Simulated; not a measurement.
Reactions of CH5BS, SMILES `CBS`.

Calculated with an electronic-structure code (gas phase, PBE0-D4/def2-TZVP geometries, no zero-point term in ΔE). CCSD(T)/CBS adds triple-zeta CCSD(T) − MP2 to the extrapolated MP2 energy (def2 sets, frozen cores). This one scheme is used for every species, atoms too. Functionals use def2-TZVPP. B3LYP here is the variant with VWN-RPA as its local correlation; programs differ in this. No spin–orbit coupling; open shells (•) take unrestricted orbitals. Elements past krypton have def2 core potentials. Bonds to I, Te are less sure, by a few kJ/mol each and by 10 to 20 or more in all where they break to atoms, as the def2 sets lack core-valence functions. One conformer a species, not always the lowest.

```csv
reaction,B2PLYP (kcal/mol),B3LYP-D4 (kcal/mol),r2SCAN-D4 (kcal/mol),ωB97X-V (kcal/mol),CCSD(T)/CBS(def2) (kcal/mol)
`CBS` + H₂Te → `CB[TeH]` + H₂S,5.6,5.8,5.7,6.2,3.9
`CBS` + `N[SiH](O)F` → `O[SiH](F)NBS` + CH₄,-25.7,-26.4,-25.7,-25.2,-25.3
`CBS` + `C=CI` → `C=C(I)BC` + H₂S,15.6,14.5,15.7,15.1,14.2
`CBS` + PH₃ → `CBP` + H₂S,17.2,16.7,16.6,16.6,16.5
`CBS` + `S=C[SiH2]S` → `CBC=S` + `S[SiH2]S`,4.6,4.3,2.3,4.6,4.5
`CBS` + `BOC(C)C` → `CC(C)OBS` + `BC`,6.1,6.0,6.0,5.6,6.2
`CBS` + `CO[CH2][AlH][SiH3]` → `COB(C)S` + `[CH3][AlH][SiH3]`,-55.0,-53.8,-54.9,-53.7,-55.4
`CBS` + H• → `C[B]S`• + H₂,-1.0,-2.8,-4.4,1.3,-0.8
`CBS` + CH₃OH → `COBS` + CH₄,-31.3,-31.3,-30.6,-30.2,-30.0
`CBS` + `[CH3]`• → `C[B]S`• + CH₄,-3.6,-3.9,-4.8,-3.5,-3.5
```

Largest T1 diagnostic: 0.019, for `CBC=S`.

Wall times of runs on species here (2 to 15 atoms): PBE0-D4/def2-TZVPP single point (25 runs), 0.05 to 25 s each on 2 to 4 threads, plus one NVIDIA H100 GPU for one of the runs; PBE0-D4/def2-TZVP vibrational analysis (22 runs), 0.15 s to 3 min each on 2 to 4 threads. They ran on various AMD EPYC, Arm Neoverse and Intel Xeon processors (where recorded). Some hosts and some GPUs were shared, and the program was a development build.
